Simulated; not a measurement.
The numbers below are computed, except where a source is named.
Question: The mean radii <r> (bohr) of the occupied orbitals of an atom or ion are listed with their occupations. Code: a radial shooting solver on a logarithmic mesh with Libxc functionals. Model: Dirac Kohn-Sham, AM05, spin-unpolarised, spherical densities, finite nucleus; Fermi nuclear charge, rms radius of each element as measured or else 0.836 A^(1/3) + 0.57 fm.

| orbital | occ. | <r> |
|---|---|---|
| 1s1/2 | 2 | 0.008832 |
| 2s1/2 | 2 | 0.03615 |
| 2p1/2 | 2 | 0.02739 |
| 2p3/2 | 4 | 0.04196 |
| 3s1/2 | 2 | 0.09682 |
| 3p1/2 | 2 | 0.08870 |
| 3p3/2 | 4 | 0.1147 |
| 3d3/2 | 4 | 0.09741 |
| 3d5/2 | 6 | 0.1042 |
| 4s1/2 | 2 | 0.2080 |
| 4p1/2 | 2 | 0.2025 |
| 4p3/2 | 4 | 0.2493 |
| 4d3/2 | 4 | 0.2401 |
| 4d5/2 | 6 | 0.2519 |
| 4f5/2 | 6 | 0.2307 |
| 4f7/2 | 8 | 0.2362 |
| 5s1/2 | 2 | 0.4076 |
| 5p1/2 | 2 | 0.4110 |
| 5p3/2 | 4 | 0.5000 |
| 5d3/2 | 4 | 0.5221 |
| 5d5/2 | 6 | 0.5469 |
| 6s1/2 | 2 | 0.8060 |
| 6p1/2 | 2 | 0.8448 |
| 5f5/2 | 6 | 0.6062 |
| 5f7/2 | 8 | 0.6203 |
| 6p3/2 | 4 | 1.055 |
| 6d3/2 | 4 | 1.262 |
| 6d5/2 | 6 | 1.343 |
| 7s1/2 | 2 | 1.807 |
| 7p1/2 | 2 | 2.087 |
| 7p3/2 | 4 | 2.965 |

Name the element and its charge. Open shells, if any, are shared by 2j + 1.

Answer: Z = 118, oganesson, charge 0: Og in [Rn] 5f14 6d10 7s2 7p6. The 1s radius gives Z: for a bare nucleus <r> = (2 gamma + 1)/(2Z) with gamma = sqrt(1 - (Z/c)^2), 0.008546 bohr for Z = 118, and screening makes it slightly larger (0.008832 here). The occupations add up to 118, and the charge is Z minus that.

The run behind this needed 0.19 s of wall time on one thread (processor not recorded).
